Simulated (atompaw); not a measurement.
**Pseudopotential generation for antimony: PAW (atompaw), PBEsol, scalar-relativistic.**

Input for atompaw 4.2.0.5:

```
Sb 51
GGA-PBESOL scalarrelativistic loggrid 1500 logderivrange -3 5 201
5 5 4 0 0 0
5 1 3
0 0 0
c
c
c
c
v
c
c
c
v
c
c
1
1.75 1.60 1.75 1.65
y
-0.3
n
y
0.9
n
custom rrkj gramschmidtortho sinc
2 0.5 ultrasoft
1.75
1.45
1.75
1.75
PWSCFOUT
UPFDX 0.0125d0 UPFXMIN -7.d0 UPFZMESH 51.d0
END
```

Command:

```bash
atompaw < Sb.input > Sb.log
```

Resulting log (summary file):

```
[... start of the log left out ...]
   5  1      3.0000000E+00 -3.5605914E-01

 Total energy
   Total                    :   -12957.25653790749857
   Valence                  :     -341.64442459294844

 PAW parameters:
       lmax =            1
         rc =    1.7624797112118535
        irc =         1062
   rc_shape =    1.6014287833354279
    rc_vloc =    1.7624797112118535
    rc_core =    1.6582154166962007
   Vloc: Non norm-conserving form with l= 2;e=   5.0000E-01
   Projector type: RRKJ pseudization + Gram-Schmidt ortho.
   Sinc^2 compensation charge shape zeroed at   1.6014E+00

 Number of basis functions     4
 No.   n  nodes  l      Energy         Cp coeff         Occ
  1    5    4    0   -0.9463930E+00  0.1000000E+01  0.2000000E+01
  2  999    5    0   -0.3000000E+00  0.9997309E+00  0.0000000E+00
  3    5    3    1   -0.3560591E+00  0.1000000E+01  0.3000000E+01
  4  999    4    1    0.9000000E+00  0.1317866E-01  0.0000000E+00

 Eigenvalues of overlap operator (in the basis of projectors):
    1       -8.87944071E-04
    2        5.29788952E+00
    3        1.67232173E+01
    4        2.29679948E+01

The overlap operator has at least one negative eigenvalue!
It might be not positive definite...
Program is stopping.
This probably means that your projectors are too similar
or that your PAW basis is incomplete.
Advice: try to change your input parameters (f.i. : reference energies).
```

The run stopped because the overlap operator built from these waves and projectors is not positive definite.

The run took about 2.5 s on one core of a shared server CPU.
